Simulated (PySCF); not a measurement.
CHS₂, SMILES S=C=[SH+], charge +1. Heavy atoms are numbered as in [S:1]=[C:2]=[SH+:3]. Hydrogens are named by the atom that carries them.

Coordinates come from a B3LYP-D3(BJ)/def2-TZVP optimisation. The isomer is the one that the SMILES or the coordinates give; other isomers of the formula were not compared.

Calculation: PySCF with M06-2X/def2-TZVPD.

Mulliken values depend strongly on the basis, most of all with diffuse functions as here. ESP charges are fitted to the potential on shells at 1.4 to 2.0 van der Waals radii. Atomic charges (e), one atom of each kind:

```tsv
atom	ESP fit	IAO	meta-Löwdin	Mulliken
S1	0.61	0.62	0.57	0.00
C2	-0.24	-0.22	-0.14	0.79
S3 (SH)	0.41	0.41	0.38	-0.07
H on S3	0.23	0.19	0.18	0.28
```
